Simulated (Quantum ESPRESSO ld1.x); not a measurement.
Species: Fm LXXII. Configuration: [Ar] 3d10 4s1. Method: Dirac Kohn-Sham, PBEsol, spin-unpolarised, spherical densities, point nucleus; computed with ld1.x of Quantum ESPRESSO 7.5.

Radial electron density D(r) = 4 pi r^2 rho(r):

| r (bohr) | D(r) (e/bohr) |
|---|---|
| 0.001431 | 55.82 |
| 0.001805 | 71.04 |
| 0.002295 | 89.29 |
| 0.002894 | 108.6 |
| 0.003649 | 128.1 |
| 0.004602 | 145.5 |
| 0.005804 | 157.8 |
| 0.007379 | 162.4 |
| 0.009305 | 157.9 |
| 0.01174 | 147.6 |
| 0.0148 | 138.5 |
| 0.01866 | 139.9 |
| 0.02354 | 156.2 |
| 0.02992 | 180.2 |
| 0.03773 | 190.5 |
| 0.04759 | 175.4 |
| 0.06001 | 149.9 |
| 0.07569 | 145.1 |
| 0.09545 | 162.8 |
| 0.1213 | 159.0 |
| 0.153 | 109.3 |
| 0.193 | 50.17 |
| 0.2434 | 17.32 |
| 0.3069 | 5.401 |
| 0.3871 | 1.176 |
| 0.4921 | 0.1028 |
| 0.6205 | 0.003044 |

D(r) has 3 maxima, at r = 0.00732, 0.0371, 0.107 bohr, and minima at 0.0163, 0.0699 bohr, inside which lie 2.14, 10.99 electrons.

Cost: the run behind this took 0.61 s (wall time) on one thread (processor not recorded).
